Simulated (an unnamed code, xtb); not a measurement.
One start, two levels: GeH5Si (intended: SMILES [SiH2][GeH3]), torsions set: H3-Si1-Ge2-H5 = 180 deg.

```xyz
7

Si     0.1608     1.2259    -0.7311
Ge    -0.0204    -0.6146     0.6656
H     -1.1071     1.6390    -1.3344
H      1.1311     1.0666    -1.8146
H      1.2857    -1.0352     1.2831
H     -0.9062    -0.3876     1.8572
H     -0.5438    -1.8943     0.0741
```
Charge 0, spin multiplicity 2.

With GFN2-xTB (xtb) the first stationary point (minimum) lies 0.03 kcal/mol below the start; the intended bonds are there; point group C1, very close to Cs.

What does PBE0/def2-TZVP, unrestricted as run in the unnamed code give from the same start?

The same connectivity: the first stationary point (minimum) lies 2.77 kcal/mol below the start; the intended bonds are there; point group Cs.
Distances (Å): Si1–Ge2 2.372, Si1–H3 1.489, Si1–H4 1.489, Ge2–H5 1.537, Ge2–H6 1.537, Ge2–H7 1.541; angles (°): Ge2–Si1–H3 113.5, Ge2–Si1–H4 113.5, H3–Si1–H4 109.6, Si1–Ge2–H5 109.6, Si1–Ge2–H6 109.6, Si1–Ge2–H7 112.2, H5–Ge2–H6 108.7, H5–Ge2–H7 108.4, H6–Ge2–H7 108.4. GFN2-xTB: This xTB method has no spin polarisation; the multiplicity only sets the occupations.
PBE0: <S²> = 0.75. Bonds are judged by distance (1.2 times the sum of covalent radii, 1.32 for bridging hydrogen, 1.5 where pieces are held stiffly; atoms across a flat four-ring of two O, N, S or halogen bridges, and doubly bridged s-block atoms, are not joined).
